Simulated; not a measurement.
Calculated with an electronic-structure code (gas phase, PBE0-D4/def2-TZVP geometries, no zero-point term in ΔE). CCSD(T)/CBS is the MP2 limit (def2-TZVPP, def2-QZVPP) plus CCSD(T) − MP2 in def2-TZVPP, frozen cores. This one scheme is used for every species. Functionals use def2-TZVPP. Each species was taken in one conformer, which may not be the lowest.

Consider the substitution at a C–C bond: `CC(=N)C[SiH3]` + CH₃OH → `COC(C)=N` + `C[SiH3]`.

`CC(=N)C[SiH3]`:

Cartesian coordinates in Å:
```
C -1.416 1.018 -0.150
C -0.281 0.295 -0.817
N 0.365 0.717 -1.825
C 0.109 -1.016 -0.208
Si 1.383 -0.799 1.168
H -1.570 2.007 -0.584
H -1.231 1.126 0.922
H -2.340 0.441 -0.255
H 0.014 1.627 -2.122
H 0.564 -1.650 -0.972
H -0.759 -1.534 0.211
H 2.646 -0.251 0.617
H 0.865 0.133 2.207
H 1.650 -2.113 1.810
```

CH₃OH:

```xyz
6

C     0.091    0.215    0.269
O    -0.745   -0.621   -0.498
H    -0.498    0.563    1.119
H     0.430    1.095   -0.293
H     0.970   -0.314    0.657
H    -0.248   -0.938   -1.254
```

`COC(C)=N`:

Z-matrix (Å, degrees):
```
C
O 1 1.419
H 1 1.091 2 110.7
H 1 1.089 2 105.8 3 119.9
H 1 1.092 2 110.7 3 -120.1
C 2 1.341 1 116.0 3 60.1
N 6 1.265 2 121.0 1 0.0
C 6 1.496 2 110.4 1 180.0
H 7 1.014 6 110.6 2 180.0
H 8 1.089 6 111.0 2 179.7
H 8 1.092 6 109.9 2 -59.3
H 8 1.092 6 109.9 2 58.6
```

`C[SiH3]`:

Z-matrix (Å, degrees):
```
C
Si 1 1.871
H 1 1.092 2 110.8
H 1 1.092 2 110.8 3 -120.0
H 1 1.092 2 110.8 3 120.0
H 2 1.488 1 110.7 3 -179.9
H 2 1.488 1 110.7 3 -59.9
H 2 1.488 1 110.7 3 60.1
```

```json
{"level": "PBE0", "ΔE (kJ/mol)": "-42.5"}
{"level": "CCSD/def2-TZVPP", "ΔE (kJ/mol)": "-35.7"}
{"level": "CCSD(T)/def2-TZVPP", "ΔE (kJ/mol)": "-35.8"}
{"level": "HF/def2-QZVPP", "ΔE (kJ/mol)": "-46.4"}
```

Q: What does CCSD(T)/CBS give? (An estimate is asked.)

A: the program gave: -32.8 kJ/mol. The listed levels differ from it by -9.7, -2.9, -3.0, -13.6 kJ/mol.

Largest T1 diagnostic among the species: 0.013.

In def2-TZVPP, CCSD(T) changes the Hartree–Fock value by +11.0 kJ/mol (the triples alone add −0.2 kJ/mol) and MP2 changes it by +12.3 kJ/mol. The D4 term adds +5.6 kJ/mol with B3LYP and +3.3 kJ/mol with PBE0; it sums over pairs of atoms, weighted by their polarisabilities, and B3LYP, whose exchange is more repulsive, gets the larger term.

B3LYP here is the variant with VWN-RPA as its local correlation; programs differ in this.

CCSD(T)/CBS has its own doubt, a few kJ/mol and more with outer-core shells, so smaller differences from it don't rank the levels.

Wall-clock times of runs on species here (6 to 14 atoms): PBE0-D4/def2-TZVPP single point (4 runs), 0.7 to 5.5 s each on 2 to 4 threads; PBE0-D4/def2-TZVP relaxation (4 runs), 2.9 to 47 s each on 2 to 4 threads; PBE0-D4/def2-TZVP vibrational analysis (2 runs), 18 to 29 s each on 2 to 4 threads; MP2/def2-QZVPP single point (2 runs), 23 to 54 s each on 4 threads; CCSD(T)/def2-TZVPP single point (4 runs), 3.9 s to 5.3 min each on 2 to 4 threads; CCSD(T)/def2-QZVPP single point, 87 s on 2 threads. They ran on various Arm Neoverse and Intel Xeon processors (where recorded). Some hosts were shared, so the times are rough. The program was a development build.
